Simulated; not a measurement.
Nudged elastic band run: BFH$_{5}$NO$_{2}$

input.yaml

```yaml
crystal:
  periodic: [false, false, false]
  atoms:
    - { symbol: B, position_ang: [-0.291021, 0.314645, -0.985548] }
    - { symbol: F, position_ang: [0.621944, -0.454533, -1.639457] }
    - { symbol: O, position_ang: [0.035737, 1.580898, -0.553194] }
    - { symbol: O, position_ang: [-1.547104, -0.204988, -0.815344] }
    - { symbol: H, position_ang: [1.176003, -1.330788, 0.705502] }
    - { symbol: "N", position_ang: [0.687722, -1.007414, 1.555467] }
    - { symbol: H, position_ang: [0.959896, 1.804637, -0.779277] }
    - { symbol: H, position_ang: [-2.130033, 0.436502, -0.362944] }
    - { symbol: H, position_ang: [0.796863, 0.018781, 1.538363] }
    - { symbol: H, position_ang: [-0.309805, -1.157941, 1.336631] }
basis:
  gaussian: { orbitals: cc-pVDZ }
hamiltonian:
  xc: blyp
  dispersion: d4
neb:
  order_check: false
  images: 7
  f_tol: 0.03
  max_iterations: 60
  final_atoms:
    - { symbol: B, position_ang: [-0.64428784, 0.28653346, -0.02456409] }
    - { symbol: F, position_ang: [2.13631801, -0.40511567, -0.84700945] }
    - { symbol: O, position_ang: [-0.04741393, 1.23253083, -0.82036346] }
    - { symbol: O, position_ang: [-2.01040311, 0.10320656, -0.01197232] }
    - { symbol: H, position_ang: [1.44541569, -0.79263368, -0.25483229] }
    - { symbol: "N", position_ang: [0.17984114, -0.61977227, 0.80755734] }
    - { symbol: H, position_ang: [0.90707073, 0.99588265, -0.93794096] }
    - { symbol: H, position_ang: [-2.43166582, 0.65998129, -0.69738783] }
    - { symbol: H, position_ang: [0.81018714, -0.13070882, 1.45618805] }
    - { symbol: H, position_ang: [-0.34486, -1.33010535, 1.33052401] }
  initial_path:
    images:
      - { positions_ang: [[-0.291021, 0.314645, -0.985548], [0.621944, -0.454533, -1.639457], [0.035737, 1.580898, -0.553194], [-1.547104, -0.204988, -0.815344], [1.176003, -1.330788, 0.705502], [0.687722, -1.007414, 1.555467], [0.959896, 1.804637, -0.779277], [-2.130033, 0.436502, -0.362944], [0.796863, 0.018781, 1.538363], [-0.309805, -1.157941, 1.336631]] }
      - { positions_ang: [[-0.29804274, 0.29921281, -0.82429358], [0.64824081, -0.5268781, -1.53247867], [0.03852635, 1.57150183, -0.55034465], [-1.55801607, -0.20054128, -0.72946263], [1.12252059, -1.27296497, 0.50863533], [0.63004051, -0.90485522, 1.42855392], [0.96614619, 1.78035728, -0.7326823], [-2.13066201, 0.41811819, -0.5307933], [0.85747129, 0.00105656, 1.56949064], [-0.27602292, -1.16520809, 1.39357422]] }
      - { positions_ang: [[-0.30506448, 0.28378062, -0.66303915], [0.67453761, -0.59922321, -1.42550033], [0.04131571, 1.56210566, -0.54749531], [-1.56892814, -0.19609456, -0.64358126], [1.06903818, -1.21514195, 0.31176867], [0.57235902, -0.80229643, 1.30164085], [0.97239638, 1.75607755, -0.68608759], [-2.13129102, 0.39973438, -0.69864259], [0.91807958, -0.01666788, 1.60061828], [-0.24224085, -1.17247519, 1.45051743]] }
      - { positions_ang: [[-0.31208621, 0.26834843, -0.50178473], [0.70083442, -0.67156831, -1.318522], [0.04410506, 1.55270949, -0.54464596], [-1.57984022, -0.19164784, -0.55769989], [1.01555577, -1.15731892, 0.114902], [0.51467754, -0.69973765, 1.17472777], [0.97864656, 1.73179783, -0.63949289], [-2.13192003, 0.38135057, -0.86649189], [0.97868787, -0.03439232, 1.63174592], [-0.20845877, -1.17974228, 1.50746065]] }
      - { positions_ang: [[-0.31910795, 0.25291625, -0.34053031], [0.72713123, -0.74391341, -1.21154366], [0.04689442, 1.54331332, -0.54179661], [-1.59075229, -0.18720112, -0.47181852], [0.96207336, -1.0994959, -0.08196466], [0.45699605, -0.59717887, 1.0478147], [0.98489675, 1.7075181, -0.59289819], [-2.13254904, 0.36296676, -1.03434119], [1.03929616, -0.05211676, 1.66287356], [-0.1746767, -1.18700937, 1.56440387]] }
      - { positions_ang: [[-0.40040292, 0.26132055, -0.26153875], [1.07942792, -0.65921398, -1.12041011], [0.02331733, 1.46561769, -0.61143832], [-1.69566499, -0.1145992, -0.35685697], [1.08290894, -1.02278034, -0.12518157], [0.38770732, -0.60282722, 0.98775036], [0.96544025, 1.52960924, -0.67915888], [-2.20732823, 0.43722039, -0.95010285], [0.98201891, -0.07176478, 1.61120219], [-0.21722252, -1.22278337, 1.5059339]] }
      - { positions_ang: [[-0.48169789, 0.26972485, -0.1825472], [1.43172462, -0.57451454, -1.02927656], [-0.00025976, 1.38792207, -0.68108003], [-1.8005777, -0.04199728, -0.24189542], [1.20374453, -0.94606479, -0.16839848], [0.31841859, -0.60847557, 0.92768602], [0.94598374, 1.35170038, -0.76541957], [-2.28210743, 0.51147402, -0.86586451], [0.92474165, -0.09141279, 1.55953081], [-0.25976835, -1.25855736, 1.44746394]] }
      - { positions_ang: [[-0.56299286, 0.27812916, -0.10355565], [1.78402131, -0.4898151, -0.938143], [-0.02383684, 1.31022645, -0.75072175], [-1.90549041, 0.03060464, -0.12693387], [1.32458011, -0.86934923, -0.21161538], [0.24912987, -0.61412392, 0.86762168], [0.92652723, 1.17379151, -0.85168026], [-2.35688663, 0.58572765, -0.78162617], [0.8674644, -0.1110608, 1.50785943], [-0.30231418, -1.29433136, 1.38899397]] }
      - { positions_ang: [[-0.64428784, 0.28653346, -0.02456409], [2.13631801, -0.40511567, -0.84700945], [-0.04741393, 1.23253083, -0.82036346], [-2.01040311, 0.10320656, -0.01197232], [1.44541569, -0.79263368, -0.25483229], [0.17984114, -0.61977227, 0.80755734], [0.90707073, 0.99588265, -0.93794096], [-2.43166582, 0.65998129, -0.69738783], [0.81018714, -0.13070882, 1.45618805], [-0.34486, -1.33010535, 1.33052401]] }
```

Run as:

```bash
$ dft run input.yaml --threads 2 --pin off --max-ram 3072MiB --backend cpu --events-out ev --progress --plain --runs-dir out
```

Output, in part (warnings, iteration lines, the closing report on the highest movable image, with atoms numbered from 0):

```
NEB end point (image 0): max|allowed force component| = 2.653e-2 eV/Å (the criterion of neb.relax_end_points is 1.000e-2)
NEB end point (image 8): max|allowed force component| = 2.633e-2 eV/Å (the criterion of neb.relax_end_points is 1.000e-2)
NEB iter   1: max|band force component| = 9.298e0 eV/Å  barrier→ = 2.6519 eV  barrier← = 2.3651 eV  Δτ_max = 0.1977 Å  (249 SCF iters)
NEB iter   2: max|band force component| = 4.014e0 eV/Å  barrier→ = 1.2065 eV  barrier← = 0.9198 eV  Δτ_max = 0.1778 Å  (249 SCF iters)
NEB iter   3: max|band force component| = 2.643e0 eV/Å  barrier→ = 1.0040 eV  barrier← = 0.7172 eV  Δτ_max = 0.1930 Å  (220 SCF iters)
NEB iter   4: max|band force component| = 1.485e0 eV/Å  barrier→ = 0.9010 eV  barrier← = 0.6142 eV  Δτ_max = 0.1974 Å  (208 SCF iters)
NEB iter   5: max|band force component| = 1.536e0 eV/Å  barrier→ = 0.8327 eV  barrier← = 0.5460 eV  Δτ_max = 0.1006 Å  (210 SCF iters)
NEB iter   6: max|band force component| = 7.204e-1 eV/Å  barrier→ = 0.8040 eV  barrier← = 0.5172 eV  Δτ_max = 0.1704 Å  (206 SCF iters)
NEB iter   7: max|band force component| = 7.302e-1 eV/Å  barrier→ = 0.8437 eV  barrier← = 0.5569 eV  CI = image 5  Δτ_max = 0.1984 Å  (200 SCF iters)
NEB iter   8: max|band force component| = 1.861e0 eV/Å  barrier→ = 0.9409 eV  barrier← = 0.6542 eV  CI = image 5  Δτ_max = 0.1004 Å  (219 SCF iters)
NEB iter   9: max|band force component| = 4.972e-1 eV/Å  barrier→ = 0.9769 eV  barrier← = 0.6901 eV  CI = image 5  Δτ_max = 0.1114 Å  (207 SCF iters)
NEB iter  10: max|band force component| = 2.128e-1 eV/Å  barrier→ = 0.9836 eV  barrier← = 0.6968 eV  CI = image 5  Δτ_max = 0.1738 Å  (205 SCF iters)
NEB iter  11: max|band force component| = 2.272e-1 eV/Å  barrier→ = 0.9792 eV  barrier← = 0.6924 eV  CI = image 5  Δτ_max = 0.0881 Å  (197 SCF iters)
NEB iter  12: max|band force component| = 8.815e-1 eV/Å  barrier→ = 0.9766 eV  barrier← = 0.6898 eV  CI = image 5  Δτ_max = 0.0439 Å  (202 SCF iters)
NEB iter  13: max|band force component| = 1.645e-1 eV/Å  barrier→ = 0.9758 eV  barrier← = 0.6891 eV  CI = image 5  Δτ_max = 0.0895 Å  (195 SCF iters)
NEB iter  14: max|band force component| = 3.080e-1 eV/Å  barrier→ = 0.9752 eV  barrier← = 0.6885 eV  CI = image 5  Δτ_max = 0.0442 Å  (197 SCF iters)
NEB iter  15: max|band force component| = 6.816e-2 eV/Å  barrier→ = 0.9751 eV  barrier← = 0.6883 eV  CI = image 5  Δτ_max = 0.0204 Å  (198 SCF iters)
NEB iter  16: max|band force component| = 3.897e-2 eV/Å  barrier→ = 0.9750 eV  barrier← = 0.6883 eV  CI = image 5  Δτ_max = 0.0091 Å  (173 SCF iters)
NEB iter  17: max|band force component| = 1.925e-2 eV/Å  barrier→ = 0.9750 eV  barrier← = 0.6883 eV  CI = image 5  Δτ_max = 0.0000 Å  (372 SCF iters)
Total energy: -9060.92469036 eV, -332.9828406556 hartree
Atom 0 at    -0.331176     0.249493    -0.157274 Å, force    -0.002819     0.000564     0.002434 eV/Å
Atom 1 at     0.889887    -0.759869    -1.249551 Å, force    -0.000959     0.000550    -0.000491 eV/Å
Atom 2 at     0.033287     1.564200    -0.445479 Å, force     0.001930    -0.000938    -0.000446 eV/Å
Atom 3 at    -1.628278    -0.190573    -0.349559 Å, force     0.001982     0.001150    -0.001704 eV/Å
Atom 4 at     0.974381    -0.997137    -0.062137 Å, force     0.000179    -0.000234     0.000686 eV/Å
Atom 5 at     0.398221    -0.562617     0.960086 Å, force     0.002155    -0.000781    -0.000854 eV/Å
Atom 6 at     0.969562     1.611728    -0.717432 Å, force     0.000122     0.000395    -0.000082 eV/Å
Atom 7 at    -2.047412     0.321683    -1.067923 Å, force    -0.001727    -0.001023    -0.000204 eV/Å
Atom 8 at     0.948753    -0.012171     1.629063 Å, force    -0.000950     0.000479     0.000377 eV/Å
Atom 9 at    -0.207023    -1.224938     1.460405 Å, force     0.000086    -0.000162     0.000283 eV/Å
Dipole moment:     0.165033     0.036107     0.531341 e Å
```

The run converged. The profile has 2 maxima (images 1, 5) with wells between them (image 3): this band takes more than one step, which may be the mechanism or a detour left from its start path. A structure lower than the first end lies on the path between it and the top, so the climb from that side starts below the end, which may itself be a saddle point or a shallow side well. A vibrational analysis at the climbing image gives one clearly imaginary mode, 812i cm⁻¹: a first-order saddle point. The orbitals stay closed-shell, which can raise the energy where a bond breaks towards radicals; this wasn't checked here.

Final band (atoms are numbered from 1 in the order of the input):

| image | path coordinate (Å) | energy (kcal/mol) | B1–F2 (Å) | H5–N6 (Å) | B1–N6 (Å) |
| --- | --- | --- | --- | --- | --- |
| 0 | 0.00 | 0.0 | 1.36 | 1.03 | 3.03 |
| 1 | 0.93 | 0.8 | 1.36 | 1.03 | 3.11 |
| 2 | 1.87 | -0.7 | 1.37 | 1.03 | 2.38 |
| 3 | 2.80 | -0.7 | 1.40 | 1.03 | 1.96 |
| 4 | 3.73 | -0.6 | 1.44 | 1.03 | 1.73 |
| 5 | 4.67 | 22.5 | 1.92 | 1.25 | 1.56 |
| 6 | 5.43 | 10.5 | 2.66 | 1.68 | 1.47 |
| 7 | 6.20 | 8.0 | 2.86 | 1.69 | 1.47 |
| 8 | 6.97 | 6.6 | 2.98 | 1.66 | 1.48 |

Time of the run: 90 s on 2 threads of Intel(R) Xeon(R) 6975P-C (Granite Rapids) (shared host), peak memory 0.15 GiB.
